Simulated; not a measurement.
Cm+, 95 electrons, occupied as [Rn] 5f7.5 7s1 7p0.5 (fractional occupations, a model configuration).

Method: Dirac Kohn-Sham, PBE, spin-unpolarised, spherical densities, point nucleus; open shells fill j = l - 1/2 first; computed with a radial shooting solver on a logarithmic mesh with Libxc functionals.

Energy parts (eV):
total: -853520.87
kinetic: 1074966.53
electron-nucleus: -2229851.82
Hartree: 315473.96
exchange-correlation: -14109.55

Orbitals (lengths in bohr, moments of r in powers of bohr; <r^-3> diverges for s and p1/2; r(max) is where P^2 peaks):
orbital	occ.	eigenvalue (eV)	<r^2>	<r^-3>	r(max)
1s1/2	2	-128647.3	0.0002309	-	0.007484
2s1/2	2	-24426.43	0.003379	-	0.04538
2p1/2	2	-23575.15	0.002308	-	0.03200
2p3/2	4	-18830.49	0.003469	41290	0.04148
3s1/2	2	-6255.096	0.02191	-	0.1284
3p1/2	2	-5870.102	0.01961	-	0.1186
3p3/2	4	-4764.468	0.02568	10440	0.1373
3d3/2	4	-4169.295	0.01916	1865	0.1053
3d5/2	6	-3950.846	0.02076	1399	0.1102
4s1/2	2	-1639.002	0.1007	-	0.2853
4p1/2	2	-1463.741	0.09996	-	0.2809
4p3/2	4	-1169.306	0.1265	2820	0.3167
4d3/2	4	-894.8016	0.1245	477.3	0.3038
4d5/2	6	-841.5292	0.1327	347.8	0.3139
4f5/2	6	-480.1042	0.1232	88.17	0.2643
4f7/2	8	-465.7228	0.1272	82.04	0.2686
5s1/2	2	-376.7190	0.4213	-	0.5861
5p1/2	2	-306.6314	0.4536	-	0.6007
5p3/2	4	-233.4364	0.5746	697.4	0.6734
5d3/2	4	-131.5712	0.7108	99.53	0.7195
5d5/2	6	-120.6814	0.7618	71.28	0.7428
5f5/2	6	-12.7519	1.896	8.732	0.9156
5f7/2	1.5	-11.4081	2.047	7.834	0.9346
6s1/2	2	-61.4219	2.049	-	1.238
6p1/2	2	-40.9273	2.570	-	1.347
6p3/2	4	-29.3041	3.517	104.0	1.552
7s1/2	1	-10.1216	14.24	-	3.135
7p1/2	0.5	-6.5846	21.64	-	3.828
7p3/2	0	-5.4886	28.27	10.33	4.421

The highest occupied level is 7p1/2 at -6.585 eV. Summed over all electrons, <r^2> = 78.65 bohr^2, which gives a Langevin (diamagnetic) susceptibility term of -62.3 x 10^-6 cm^3/mol. The density falls to 0.001 e/bohr^3 at r = 4.79 bohr.

Timing: the calculation behind this took 0.34 s (wall time) on one thread (processor not recorded).
